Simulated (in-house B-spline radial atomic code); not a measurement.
Configurations of Fm4+, with energies counted from [Rn] (5f5/2)6 (5f7/2)4. All numbers are computed (Dirac-Hartree-Fock, average of each configuration as written; Fermi nucleus of rms radius 5.88517 fm) with an all-electron radial atomic-structure program (B-spline basis), not measured. Energies include first-order Breit, QED and recoil terms.

Occupations are held fixed; configurations that lie above the ionisation limit could autoionise.

| configuration | E - E(ref) (eV) | highest orbital | its <r> (bohr) |
| --- | --- | --- | --- |
| [Rn] (5f5/2)1 (5f7/2)8 8s1 | 43.664 | 8s1/2 | 4.906 |
| [Rn] (5f5/2)6 (5f7/2)3 (10d5/2)1 | 48.814 | 10d5/2 | 14.64 |
| [Rn] (5f5/2)5 (5f7/2)4 (10p3/2)1 | 50.714 | 10p3/2 | 12.47 |
| [Rn] (5f5/2)2 (5f7/2)7 (7g9/2)1 | 57.396 | 7g9/2 | 12.46 |
| [Xe] 4f14 5d10 (5f5/2)5 (5f7/2)5 6s2 (6p1/2)1 (6p3/2)4 8s1 | 68.858 | 8s1/2 | 4.924 |

Order these further configurations by energy, lowest first.
A. [Rn] (5f5/2)4 (5f7/2)6
B. [Rn] (5f5/2)5 (5f7/2)4 (9p3/2)1
C. [Xe] 4f14 5d10 (5f5/2)4 (5f7/2)6 6s2 (6p1/2)2 (6p3/2)3 (7g7/2)1
D. [Rn] (5f5/2)2 (5f7/2)8
E. [Xe] 4f14 5d10 (5f5/2)4 (5f7/2)6 6s2 (6p1/2)2 (6p3/2)3 (9g7/2)1

A (5.0079 eV), D (7.2808 eV), B (47.44 eV), C (67.284 eV), E (70.053 eV).

Time and hardware: 11 timed runs behind this took 1.4 to 3.7 s of wall time each (median 1.7 s), on one thread (processor not recorded).
